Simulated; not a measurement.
The numbers below are computed, except where a source is named.
All-electron atom: At69+ in [Ne] 3s2 3p4. Level of theory: scalar-relativistic Kohn-Sham, SCAN, spin-polarised, spherical densities, finite nucleus; open shells are filled with parallel spins first (spin-orbit coupling, left out, can overturn this in heavy ions); meta-GGA in the generalised Kohn-Sham scheme; Fermi nuclear charge, rms radius 5.5391 fm (a radial shooting solver on a logarithmic mesh with Libxc functionals).

Unscreened Slater integrals over Kohn-Sham orbitals (eV). They are taken over the spin-up orbitals.

integral    value
F0(3p,3p)  158.26
F2(3p,3p)  78.844
F0(3p,3s)  157.69
G1(3p,3s)  102.37
F0(3p,2p)  209.47
F2(3p,2p)  54.455
G0(3p,2p)  21.998
G2(3p,2p)  24.371
F0(3s,3s)  157.52
F0(3s,2p)  205.59
G1(3s,2p)  21.866
F0(2p,2p)  426.93
F2(2p,2p)  201.26

Derived for the open shells (J is the average intra-shell exchange parameter used in DFT+U). 3p: J = F2/5 = 15.77 eV.

Run time: the calculation behind this took 0.14 s of wall time on one thread (processor not recorded).
